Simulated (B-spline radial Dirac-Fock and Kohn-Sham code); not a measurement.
Elastic and transport cross sections of lawrencium for positrons

Level of theory: relativistic (Dirac) partial waves in the static field of the Dirac-Fock atom, without polarisation or absorption potentials; a radial atomic solver. Below a few hundred eV the neglected polarisation potential matters, most of all at small angles. σ_tr1 and σ_tr2 weight the cross section with 1 − P₁ and 1 − P₂ of cos θ; "backward" is the share scattered beyond 90°.

```tsv
energy (eV)	σ (a₀²)	σ_tr1 (a₀²)	σ_tr2 (a₀²)	σ/σ_tr1	backward (%)
122	32.2	4.81	8.28	6.70	4.2
132	31.1	4.55	7.84	6.84	4.1
135	?	?	?	?	?
153	29.2	4.11	7.08	7.10	4.0
209	25.5	3.32	5.71	7.68	3.7
713	14.6	1.37	2.43	10.7	2.5
721	14.5	1.36	2.41	10.7	2.5
1220	11.3	0.890	1.63	12.7	2.0
4260	6.19	0.275	0.549	22.5	0.89
5200	5.60	0.223	0.450	25.2	0.78
23000	2.52	0.0392	0.0870	64.5	0.23
24300	2.45	0.0365	0.0813	67.1	0.21
41200	1.81	0.0180	0.0416	100	0.12
127000	0.959	0.00356	0.00888	269	0.031
130000	0.947	0.00344	0.00859	275	0.030
```

Question: Fill in the row for 135 eV.

Answer: σ = 30.8 a₀², σ_tr1 = 4.48 a₀², σ_tr2 = 7.72 a₀², σ/σ_tr1 = 6.88, backward 4.1 %. The ratio σ/σ_tr1 is roughly the number of elastic collisions that randomise the direction.

Values without a named source are computed, but for edge energies of neutral atoms, which are taken from tables.
